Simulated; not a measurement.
A nudged elastic band was laid between two geometries of F₂H₄N₂Si (9 atoms, charge 0, multiplicity 1).

The calculation used RKS PBE0-D4/def2-SVP.

```json
{"movable images": "9", "climbing image": "yes", "spring": "5.0 eV/Å²", "optimiser": "quadratic models (default)", "start path": "through a guess of the saddle point", "force threshold": "0.03 eV/Å", "iteration limit": "60", "end points": "relaxed"}
```

Image 0:

```xyz
9
Properties=species:S:1:pos:R:3
Si -0.070 0.001 0.501
N 1.442 0.016 -0.260
N -1.318 -0.020 -0.642
H -1.342 0.638 -1.410
F -0.037 1.264 1.513
F -0.379 -1.254 1.475
H 2.257 0.392 0.209
H 1.681 -0.656 -0.978
H -2.235 -0.380 -0.409
```

Image 10:

```xyz
9
Properties=species:S:1:pos:R:3
Si -0.478 -0.093 0.629
N 1.008 0.080 -0.574
N -1.658 0.072 -0.424
H 0.524 0.184 -1.472
F 0.040 1.004 1.719
F 0.026 -1.468 1.346
H 1.578 0.907 -0.388
H 1.612 -0.744 -0.593
H -2.652 0.057 -0.243
```

**Question.** What changes between the two ends?

**Answer.** Bonds broken: N3–H4. Bonds formed: N2–H4.

**Question.** Give the energies along the band, and the barrier.

**Answer.** The forces met the threshold. The highest image is number 7 of 0 to 10, 2.23 eV above the first end and 0.24 eV above the last; the last end lies 1.99 eV above the first. A vibrational analysis at the climbing image gives one clearly imaginary mode, 1152i cm⁻¹: a first-order saddle point. The orbitals stay closed-shell, which can raise the energy where a bond breaks towards radicals; this wasn't checked here.

```tsv
image	path coordinate (Å)	energy (eV)	N3–H4 (Å)	N2–H4 (Å)
0	0.00	0.00	1.01	3.08
1	0.39	0.02	1.01	2.97
2	0.78	0.07	1.01	2.89
3	1.18	0.12	1.01	2.81
4	1.57	0.23	1.01	2.55
5	1.96	0.57	1.02	2.09
6	2.35	1.47	1.13	1.61
7	2.74	2.23	1.48	1.20
8	3.06	2.10	1.83	1.06
9	3.37	2.02	2.13	1.03
10	3.69	1.99	2.42	1.03
```

**Question.** What is the geometry of the highest image?

**Answer.** 
```xyz
9
Properties=species:S:1:pos:R:3:forces:R:3
Si -0.339 -0.079 0.717 0.00 0.02 -0.01
N 1.021 0.048 -0.539 0.00 -0.02 0.00
N -1.360 0.086 -0.537 0.01 -0.01 0.02
H -0.013 0.142 -1.146 0.00 0.00 0.00
F -0.048 1.053 1.835 0.00 -0.01 0.00
F -0.094 -1.443 1.549 0.00 0.00 0.00
H 1.621 0.872 -0.524 0.00 0.01 0.00
H 1.578 -0.783 -0.731 0.00 0.00 0.00
H -2.366 0.103 -0.625 -0.01 0.01 -0.01
```

**Question.** What are the harmonic wavenumbers there?

**Answer.** 1152i, 177, 282, 301, 363, 375, 455, 544, 725, 796, 818, 867, 915, 953, 1171, 1429, 1519, 2014, 3546, 3644, 3719 cm⁻¹.

The band took 12 iterations and about 6 core-minutes.

The run took 3.2 min on 2 threads of Intel(R) Xeon(R) Platinum 8375C CPU @ 2.90GHz (Ice Lake), with other jobs on the host, peak memory 0.21 GiB.
